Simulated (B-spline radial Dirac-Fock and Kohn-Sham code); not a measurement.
**Form factor and incoherent scattering function of Cm⁸³⁺**

System: the Cm⁸³⁺ ion in the configuration [Ne] 3s2 3p1.

Method: configuration-average Dirac-Fock orbitals. Computed with a radial atomic solver. f₀ is the Fourier transform of the spherical electron density, S the Waller-Hartree incoherent function, and s = sin θ/λ. The electron scattering factor follows from the Mott-Bethe formula f_e = 0.023934 Å⁻¹·(Z − f₀)/s².

| s (Å⁻¹) | f₀ | S | f_e (Å) |
| --- | --- | --- | --- |
| 0 | 13.000 | 0.000 | – |
| 0.05 | 12.998 | 0.002 | 794.623 |
| 0.1 | 12.994 | 0.009 | 198.667 |
| 0.15 | 12.986 | 0.020 | 88.304 |
| 0.2 | 12.976 | 0.035 | 49.678 |
| 0.25 | 12.962 | 0.055 | 31.799 |
| 0.3 | 12.945 | 0.079 | 22.087 |
| 0.35 | 12.926 | 0.107 | 16.231 |
| 0.4 | 12.903 | 0.140 | 12.430 |
| 0.45 | 12.878 | 0.176 | 9.824 |
| 0.5 | 12.849 | 0.217 | 7.961 |
| 0.6 | 12.784 | 0.309 | 5.532 |
| 0.7 | 12.708 | 0.416 | 4.068 |
| 0.8 | 12.622 | 0.536 | 3.118 |
| 0.9 | 12.525 | 0.668 | 2.467 |
| 1 | 12.419 | 0.810 | 2.000 |
| 1.1 | 12.304 | 0.963 | 1.656 |
| 1.2 | 12.180 | 1.123 | 1.393 |
| 1.4 | 11.911 | 1.463 | 1.027 |
| 1.6 | 11.616 | 1.820 | 0.789 |
| 1.8 | 11.301 | 2.183 | 0.626 |
| 2 | 10.971 | 2.545 | 0.509 |
| 2.5 | 10.116 | 3.406 | 0.329 |
| 3 | 9.270 | 4.168 | 0.231 |
| 3.5 | 8.479 | 4.828 | 0.171 |
| 4 | 7.768 | 5.411 | 0.132 |
| 5 | 6.589 | 6.433 | 0.086 |
| 6 | 5.654 | 7.338 | 0.060 |

f₀ starts at the number of electrons, 13, and has fallen to half at s ≈ 5.09 Å⁻¹. The sum of ⟨r²⟩ over the electrons is 0.08275 bohr². For an ion f_e diverges as s goes to zero, because of the net charge.
